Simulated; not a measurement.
Nudged elastic band run: BF₂H₃OS

The input (input.yaml):

```yaml
crystal:
  periodic: [false, false, false]
  atoms:
    - { symbol: B, position_ang: [-0.488061, 0.803523, -0.566764] }
    - { symbol: O, position_ang: [0.805624, 0.847352, -0.979028] }
    - { symbol: F, position_ang: [-1.470307, 0.305715, -1.327093] }
    - { symbol: F, position_ang: [-0.811808, 1.374323, 0.597691] }
    - { symbol: H, position_ang: [1.311403, -1.205532, 1.029834] }
    - { symbol: S, position_ang: [0.089122, -1.788836, 1.168019] }
    - { symbol: H, position_ang: [0.918455, 0.406388, -1.83982] }
    - { symbol: H, position_ang: [-0.354428, -0.742934, 1.917159] }
magnetization:
  spin_polarized: true
basis:
  gaussian: { orbitals: def2-SVP }
hamiltonian:
  xc: pbe
  dispersion: d4
neb:
  order_check: false
  images: 7
  f_tol: 0.05
  max_iterations: 60
  final_atoms:
    - { symbol: B, position_ang: [-0.63023119, 0.25267297, -0.07192209] }
    - { symbol: O, position_ang: [1.08159859, 0.42541838, -0.55851155] }
    - { symbol: F, position_ang: [-1.20849466, 0.08985718, -1.29902277] }
    - { symbol: F, position_ang: [-0.88044059, 1.41079991, 0.57683522] }
    - { symbol: H, position_ang: [1.38018893, -0.44743441, -0.19946065] }
    - { symbol: S, position_ang: [-0.55189574, -1.34623358, 0.96051042] }
    - { symbol: H, position_ang: [1.06894377, 0.32179535, -1.53440285] }
    - { symbol: H, position_ang: [-0.2596691, -0.7068768, 2.12597227] }
  initial_path:
    images:
      - { positions_ang: [[-0.488061, 0.803523, -0.566764], [0.805624, 0.847352, -0.979028], [-1.470307, 0.305715, -1.327093], [-0.811808, 1.374323, 0.597691], [1.311403, -1.205532, 1.029834], [0.089122, -1.788836, 1.168019], [0.918455, 0.406388, -1.83982], [-0.354428, -0.742934, 1.917159]] }
      - { positions_ang: [[-0.53311975, 0.70779425, -0.47839602], [0.86407655, 0.74799298, -0.88051207], [-1.43748167, 0.28094411, -1.32724563], [-0.8557592, 1.3916819, 0.58505489], [1.25741389, -1.06260426, 0.79323389], [-0.00061333, -1.69408404, 1.11331341], [0.97640482, 0.36924435, -1.76006299], [-0.27092133, -0.74097028, 1.95461252]] }
      - { positions_ang: [[-0.57817849, 0.6120655, -0.39002805], [0.92252911, 0.64863395, -0.78199614], [-1.40465633, 0.25617322, -1.32739826], [-0.89971039, 1.4090408, 0.57241879], [1.20342478, -0.91967653, 0.55663379], [-0.09034865, -1.59933208, 1.05860782], [1.03435464, 0.33210069, -1.68030598], [-0.18741466, -0.73900655, 1.99206603]] }
      - { positions_ang: [[-0.62323724, 0.51633675, -0.30166007], [0.98098166, 0.54927493, -0.68348022], [-1.371831, 0.23140233, -1.32755089], [-0.94366159, 1.42639969, 0.55978268], [1.14943566, -0.77674879, 0.32003368], [-0.18008398, -1.50458012, 1.00390223], [1.09230446, 0.29495704, -1.60054897], [-0.10390798, -0.73704283, 2.02951955]] }
      - { positions_ang: [[-0.66829599, 0.420608, -0.21329209], [1.03943421, 0.44991591, -0.58496429], [-1.33900566, 0.20663143, -1.32770352], [-0.98761279, 1.44375859, 0.54714657], [1.09544655, -0.63382105, 0.08343357], [-0.2698193, -1.40982816, 0.94919664], [1.15025428, 0.25781339, -1.52079196], [-0.02040131, -0.7350791, 2.06697307]] }
      - { positions_ang: [[-0.65877979, 0.37862424, -0.17794959], [1.04997531, 0.44379153, -0.5783511], [-1.30637791, 0.17743787, -1.32053333], [-0.96081974, 1.43551892, 0.55456873], [1.16663214, -0.58722439, 0.01271002], [-0.34033841, -1.39392952, 0.95202509], [1.12992665, 0.27380888, -1.52419468], [-0.08021826, -0.72802853, 2.08172287]] }
      - { positions_ang: [[-0.64926359, 0.33664049, -0.14260709], [1.0605164, 0.43766715, -0.57173792], [-1.27375016, 0.14824431, -1.31336314], [-0.93402669, 1.42727925, 0.56199089], [1.23781774, -0.54062773, -0.05801354], [-0.41085752, -1.37803087, 0.95485353], [1.10959902, 0.28980437, -1.5275974], [-0.1400352, -0.72097795, 2.09647267]] }
      - { positions_ang: [[-0.63974739, 0.29465673, -0.10726459], [1.0710575, 0.43154276, -0.56512474], [-1.24112241, 0.11905074, -1.30619296], [-0.90723364, 1.41903958, 0.56941306], [1.30900333, -0.49403107, -0.12873709], [-0.48137663, -1.36213222, 0.95768198], [1.0892714, 0.30579986, -1.53100013], [-0.19985215, -0.71392738, 2.11122247]] }
      - { positions_ang: [[-0.63023119, 0.25267297, -0.07192209], [1.08159859, 0.42541838, -0.55851155], [-1.20849466, 0.08985718, -1.29902277], [-0.88044059, 1.41079991, 0.57683522], [1.38018893, -0.44743441, -0.19946065], [-0.55189574, -1.34623358, 0.96051042], [1.06894377, 0.32179535, -1.53440285], [-0.2596691, -0.7068768, 2.12597227]] }
```

Command:

```bash
$ dft run input.yaml --threads 2 --pin off --max-ram 3072MiB --backend cpu --events-out ev --progress --plain --runs-dir out
```

Output, in part (warnings, iteration lines, the closing report on the highest movable image, with atoms numbered from 0):

```
NEB end point (image 0): max|allowed force component| = 1.170e-2 eV/Å (the criterion of neb.relax_end_points is 1.000e-2)
NEB end point (image 8): max|allowed force component| = 2.442e-2 eV/Å (the criterion of neb.relax_end_points is 1.000e-2)
NEB iter   1: max|band force component| = 4.968e0 eV/Å  barrier→ = 1.5511 eV  barrier← = 1.0813 eV  Δτ_max = 0.2000 Å  (264 SCF iters)
NEB iter   2: max|band force component| = 3.443e0 eV/Å  barrier→ = 1.1411 eV  barrier← = 0.6713 eV  Δτ_max = 0.2000 Å  (219 SCF iters)
NEB iter   3: max|band force component| = 6.785e0 eV/Å  barrier→ = 1.1388 eV  barrier← = 0.6689 eV  Δτ_max = 0.0993 Å  (215 SCF iters)
NEB iter   4: max|band force component| = 1.921e0 eV/Å  barrier→ = 1.1023 eV  barrier← = 0.6324 eV  Δτ_max = 0.2000 Å  (209 SCF iters)
NEB iter   5: max|band force component| = 2.200e0 eV/Å  barrier→ = 0.9876 eV  barrier← = 0.5178 eV  Δτ_max = 0.1004 Å  (214 SCF iters)
NEB iter   6: max|band force component| = 7.864e-1 eV/Å  barrier→ = 0.8713 eV  barrier← = 0.4015 eV  Δτ_max = 0.1325 Å  (204 SCF iters)
NEB iter   7: max|band force component| = 5.207e-1 eV/Å  barrier→ = 0.7817 eV  barrier← = 0.3118 eV  Δτ_max = 0.0847 Å  (198 SCF iters)
NEB iter   8: max|band force component| = 4.577e-1 eV/Å  barrier→ = 0.7682 eV  barrier← = 0.2984 eV  CI = image 6  Δτ_max = 0.1140 Å  (194 SCF iters)
NEB iter   9: max|band force component| = 4.013e-1 eV/Å  barrier→ = 0.8350 eV  barrier← = 0.3652 eV  CI = image 6  Δτ_max = 0.0416 Å  (197 SCF iters)
NEB iter  10: max|band force component| = 2.691e-1 eV/Å  barrier→ = 0.8261 eV  barrier← = 0.3563 eV  CI = image 6  Δτ_max = 0.0196 Å  (192 SCF iters)
NEB iter  11: max|band force component| = 9.522e-2 eV/Å  barrier→ = 0.8206 eV  barrier← = 0.3507 eV  CI = image 6  Δτ_max = 0.0146 Å  (192 SCF iters)
NEB iter  12: max|band force component| = 5.548e-2 eV/Å  barrier→ = 0.8189 eV  barrier← = 0.3490 eV  CI = image 6  Δτ_max = 0.0163 Å  (181 SCF iters)
NEB iter  13: max|band force component| = 3.297e-2 eV/Å  barrier→ = 0.8181 eV  barrier← = 0.3483 eV  CI = image 6  Δτ_max = 0.0000 Å  (402 SCF iters)
Total energy: -19022.57280638 eV, -699.0666566716 hartree
Atom 0 at    -0.529028     0.405017    -0.235791 Å, force     0.030230     0.003861    -0.012492 eV/Å
Atom 1 at     0.972539     0.447541    -0.532774 Å, force     0.010401    -0.003014     0.016592 eV/Å
Atom 2 at    -1.252000     0.119102    -1.349816 Å, force    -0.011972     0.007411    -0.023714 eV/Å
Atom 3 at    -0.933886     1.434869     0.536964 Å, force    -0.016495     0.011801     0.013081 eV/Å
Atom 4 at     0.921415    -0.668585     0.112423 Å, force     0.000883     0.008656    -0.000605 eV/Å
Atom 5 at    -0.305009    -1.365210     0.904868 Å, force     0.004529    -0.020980     0.015610 eV/Å
Atom 6 at     1.126116     0.331942    -1.492898 Å, force    -0.017765    -0.008969    -0.008131 eV/Å
Atom 7 at    -0.000147    -0.704677     2.057023 Å, force     0.000190     0.001234    -0.000341 eV/Å
Dipole moment:     0.497036    -0.190638    -0.077927 e Å
```

The run converged. A vibrational analysis at the climbing image gives one clearly imaginary mode, 931i cm⁻¹: a first-order saddle point. The orbitals were unrestricted but ended closed-shell.

Final band (atoms are numbered from 1 in the order of the input):

```csv
image,path coordinate (Å),energy (eV),H5–S6 (Å),B1–S6 (Å),O2–H5 (Å)
0,0.00,0.00,1.36,3.17,2.92
1,0.33,0.00,1.36,3.19,2.68
2,0.66,0.02,1.36,3.15,2.49
3,0.99,0.06,1.36,2.96,2.25
4,1.32,0.21,1.37,2.66,1.96
5,1.66,0.54,1.43,2.34,1.64
6,1.99,0.82,1.62,2.12,1.29
7,2.39,0.54,2.06,1.96,1.03
8,2.80,0.47,2.43,1.90,0.99
```

Time of the run: 66 s on 2 threads of AMD EPYC 9R45 96-Core Processor (Zen 5), on a shared host, peak memory 0.17 GiB.
